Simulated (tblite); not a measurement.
Compound: C7H16BNO.
Cartesian coordinates in Å at the GFN2-xTB level; atoms count from 1:
```xyz
26
C7H16BNO angstrom
C      3.4749   -0.2147   -0.3942
C      2.2751   -0.3632    0.5088
O      2.3367   -0.8916    1.5930
C      0.9909    0.1752   -0.0747
C      0.4474   -0.8412   -1.1103
B     -1.1610   -0.9886   -0.8160
N     -1.3940    0.2238    0.2801
C     -2.4768   -0.0632    1.2140
C     -1.6778    1.4832   -0.4032
C     -0.1064    0.3023    0.9763
H      3.2215   -0.4987   -1.4119
H      4.2986   -0.8226   -0.0302
H      3.7833    0.8299   -0.3989
H      1.1973    1.1361   -0.5536
H      0.6895   -0.5041   -2.1190
H      0.9512   -1.7996   -0.9768
H     -1.8605   -0.7720   -1.7536
H     -1.4354   -2.0048   -0.2618
H     -2.6007    0.7502    1.9344
H     -3.4039   -0.1971    0.6601
H     -2.2621   -0.9845    1.7497
H     -1.6916    2.3182    0.3039
H     -0.9245    1.6665   -1.1633
H     -2.6460    1.4166   -0.8947
H     -0.0188   -0.5548    1.6476
H     -0.0282    1.2215    1.5672
```

Calculated harmonic vibrations of the isolated species, GFN2-xTB (tblite), most abundant isotopes, no scaling. Against measured fundamentals such values can be off by several per cent, at times by over 20. Modes of hydrogen on boron can be 10 to 20 % off. One conformer, not necessarily the lowest.

Harmonic wavenumbers (cm⁻¹): 38.0, 70.0, 101.2, 110.1, 162.9, 232.9, 248.4, 267.4, 304.6, 315.1, 346.5, 425.3, 452.2, 521.9, 540.5, 579.5, 591.8, 650.7, 711.1, 846.6, 872.1, 909.3, 920.7, 953.6, 973.2, 982.4, 1008.2, 1028.7, 1033.2, 1048.5, 1081.0, 1083.1, 1111.0, 1126.5, 1160.1, 1178.0, 1200.4, 1241.4, 1251.8, 1258.4, 1262.1, 1275.1, 1297.2, 1348.1, 1367.0, 1407.4, 1424.3, 1453.5, 1459.8, 1462.3, 1473.9, 1477.4, 1481.6, 1495.6, 1520.3, 1758.9, 2460.3, 2478.1, 2927.3, 2938.5, 2952.8, 2961.5, 2976.2, 2987.5, 2998.2, 3014.6, 3033.0, 3038.9, 3045.1, 3047.3, 3056.9, 3065.2.

A = 2614, B = 814.6, C = 756.4 MHz; mass 141.132 u (most abundant isotopes); point group C1, symmetry number 1.

Question: Zero-point energy?

Answer: ½Σν̃ = 49442 cm⁻¹ = 141.36 kcal/mol.

Question: What is S at 298.15 K and 1 bar for an ideal gas of classical rigid rotors and harmonic oscillators?

Answer: Translation 40.77, rotation 29.68, vibration 34.30: S = 104.7 cal/(mol K).

Question: And Cp and H(298.15 K) − H(0)?

Answer: Cp = 45.45 cal/(mol K), of which vibrations give 37.50 (their classical limit is 72 R = 143.1); H(298.15 K) − H(0) = 7.82 kcal/mol without the zero-point energy, 5.45 from vibrations.

Question: Blend soft modes into free rotors: weight 1/[1 + (100 cm⁻¹/ν̃)⁴] for the oscillator and the rest for a rotor with moment μB/(μ + B), μ = h/(8π²ν), B = 10⁻⁴⁴ kg m². What vibrational entropy results?

Answer: 31.54 cal/(mol K) in place of 34.30, which changes −T·S at 298.15 K by +0.82 kcal/mol.

Question: What must be added to the electronic energy to get the Gibbs energy at 298.15 K and 1 bar?

Answer: ZPE + [H(298.15 K) − H(0)] − T·S = 141.36 + 7.82 − 31.23 = 117.95 kcal/mol.

Hindered rotation and anharmonicity are outside this model. Other conformers, if any are populated, would add a mixing term that is left out. The structure is chiral; the term R ln 2 for an equal mix with its mirror image is left out.

On an Arm Neoverse N1 with one thread, no GPU, shared host, this took 2.2 s. The figure is for the frequency step alone.
